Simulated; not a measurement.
**Question.** Name a neutral molecule of B, C, N, Se, Si and H with HOMO–LUMO gap (ωB97M-V/def2-TZVPP) between 9.45 and 9.75 eV and HOMO–LUMO gap (PBE/def2-TZVPP) between 3.25 and 3.55 eV (PBE0-D4/def2-TZVP geometry).

**Answer.** `[SiH3]B1NC1[SeH]` (9.59 eV, 3.43 eV). Other molecules can fit too; these were computed, each in one conformer that needn't be the lowest.

Wall times of runs on this molecule (11 atoms): PBE0-D4/def2-TZVPP single point, 3.2 s; PBE0-D4/def2-TZVP vibrational analysis, 2.1 min. They ran on 4 threads (processor not recorded). The program was a development build.
